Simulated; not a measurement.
Species: hydrogen fluoride with 1 CH3OH, CH5FO (charge 0, singlet). 
Coordinates optimised at B3LYP-D3(BJ)/def2-TZVP:
```
O
H 1 0.9632
C 1 1.4338 2 109.55
H 3 1.0873 1 106.44 2 -179.38
H 3 1.0917 4 109.16 1 119.64
H 3 1.0923 4 108.99 5 120.05
H 1 1.6443 2 113.28 3 -123.90
F 7 0.9497 1 173.34 2 103.94
```

Wanted: atomisation energy (electronic, to ground-state atoms), in kcal/mol. Correlated levels leave the core frozen unless marked. Open shells are spin-unrestricted. No spin-orbit coupling. No relativistic terms. The coupled-cluster limit lacks core correlation, which all-electron functionals hold. CBS(X,Y): correlation extrapolated as X^-3; Hartree-Fock from the larger set.

| level | program | atomisation energy (kcal/mol) |
|---|---|---|
| HF/6-31G | unnamed code | 427.0 |
| HF/aug-cc-pVQZ | unnamed code | 473.2 |
| revPBE-D4/def2-TZVPD | unnamed code + dftd4 | 654.4 |
| revPBE/def2-TZVPD | unnamed code | 648.6 |

### Question
Estimate the value at CCSD(T)/CBS(cc-pVTZ,cc-pVQZ) as computed with an electronic-structure code.

### Answer
664.0 kcal/mol
